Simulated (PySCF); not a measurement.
Choosing a molecule for a target property.

Each SMILES stands for a single optimised conformer of the isolated species, non-relativistic unless stated; the electronic structure was computed with PySCF and density fitting.

The conformers computed, where there is a choice (atom-mapped SMILES and torsion angles):
- `[CH3:1][S:2][c:3]1[cH:4][cH:5][cH:6][s:7]1`: C1–S2–C3–C4 -170°
- `[CH3:1][CH:2]([CH3:3])[C:4](=[O:5])[Cl:6]`: C1–C2–C4–O5 108°
- `[OH:1][NH:2][c:3]1[cH:4][cH:5][cH:6][cH:7][cH:8]1`: O1–N2–C3–C4 25°, H–O1–N2–C3 -120°
- `[CH3:1][S:2][c:3]1[cH:4][cH:5][s:6][cH:7]1`: C1–S2–C3–C4 -179°
- `[CH3:1][C@H:2]([OH:3])[C:4]#[N:5]`: H–O3–C2–C1 -64°
- `[CH3:1][CH2:2][N:3]=[C:4]=[O:5]`: C1–C2–N3–C4 -27°

**Question.** Wanted: HOMO–LUMO gap between 5.24 eV and 5.5 eV (B97-2/pcSseg-2) and HOMO energy above -6.5 eV (B97-2/pcSseg-2), at PBE0-D3(BJ)/def2-TZVP geometries. Which candidate meets both?
A. `ONc1ccccc1`
B. `CSC1=CSC=C1`
C. `C(C(Cl)=O)(C)C`
D. `C1=NCCO1`
E. `CSC1=CC=CS1`
F. `CCN=C=O`
G. `C[C@H](O)C#N`

**Answer.** B. Computed values:
```csv
species,HOMO–LUMO gap,HOMO energy
CSC1=CC=CS1,5.17 eV,-5.64 eV
CSC1=CSC=C1,5.31 eV,-5.77 eV
ONc1ccccc1,5.70 eV,-5.93 eV
C(C(Cl)=O)(C)C,7.09 eV,-8.16 eV
C1=NCCO1,7.38 eV,-7.04 eV
CCN=C=O,8.04 eV,-7.77 eV
C[C@H](O)C#N,8.57 eV,-8.72 eV
```

**Question.** Wanted: dipole moment above 3.2 D (B97-2/pcSseg-2) and smallest rotational constant above 1.3 GHz (PBE0-D3(BJ)/def2-TZVP), at PBE0-D3(BJ)/def2-TZVP geometries. Which candidate meets both?
A. `CSc1cccs1`
B. `O1C=NCC1`
C. `CC(C)C(=O)Cl`
D. `C[C@H](O)C#N`

**Answer.** D. Computed values:
```csv
species,dipole moment,smallest rotational constant
CSc1cccs1,0.98 D,1.061 GHz
O1C=NCC1,1.76 D,4.439 GHz
CC(C)C(=O)Cl,3.04 D,1.600 GHz
C[C@H](O)C#N,3.36 D,3.020 GHz
```

Wall-clock times: B97-2/pcSseg-2 NMR shielding (7 runs, 10 to 15 atoms), 16 to 59 s each on 1 to 2 threads; PBE0-D3(BJ)/def2-TZVP geometry optimisation (4 runs, 10 to 13 atoms), 95 s to 3.7 min each on one thread. They ran on various Arm Neoverse and Intel Xeon processors. Each time covers all that its run computed. The hosts were shared with other jobs, which can slow a run.
